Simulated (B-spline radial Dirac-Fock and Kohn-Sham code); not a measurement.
## X-ray form factors of lawrencium in several charge states

These are calculated numbers from an atomic code on a B-spline grid; the model is relativistic Hartree-Fock (Dirac-Fock) wave functions, averaged over the configuration.

Configurations: Lr⁶⁰⁺ [Kr] 4d7; Lr⁶³⁺ [Kr] 4d4; Lr⁶⁴⁺ [Kr] 4d3; Lr⁶⁵⁺ [Kr] 4d2; Lr⁶⁶⁺ [Kr] 4d1. The first column is f₀ of Lr⁶⁰⁺, the others are differences from it.

```tsv
s (Å⁻¹)	Lr⁶⁰⁺	Δ Lr⁶³⁺	Δ Lr⁶⁴⁺	Δ Lr⁶⁵⁺	Δ Lr⁶⁶⁺
0	43.000	-3.000	-4.000	-5.000	-6.000
0.05	42.972	-2.995	-3.993	-4.992	-5.990
0.1	42.888	-2.980	-3.974	-4.968	-5.962
0.15	42.749	-2.956	-3.942	-4.928	-5.914
0.2	42.556	-2.922	-3.897	-4.872	-5.848
0.25	42.309	-2.879	-3.840	-4.801	-5.764
0.3	42.011	-2.827	-3.771	-4.716	-5.662
0.35	41.663	-2.766	-3.691	-4.617	-5.544
0.4	41.267	-2.698	-3.601	-4.505	-5.411
0.45	40.826	-2.622	-3.500	-4.381	-5.263
0.5	40.343	-2.540	-3.391	-4.245	-5.102
0.6	39.259	-2.357	-3.150	-3.945	-4.745
0.7	38.040	-2.155	-2.883	-3.614	-4.350
0.8	36.713	-1.941	-2.599	-3.261	-3.929
0.9	35.306	-1.720	-2.305	-2.896	-3.493
1	33.845	-1.497	-2.009	-2.528	-3.053
1.1	32.356	-1.279	-1.719	-2.166	-2.621
1.2	30.865	-1.069	-1.440	-1.818	-2.204
1.4	27.958	-0.692	-0.937	-1.190	-1.450
1.6	25.264	-0.388	-0.531	-0.680	-0.835
```
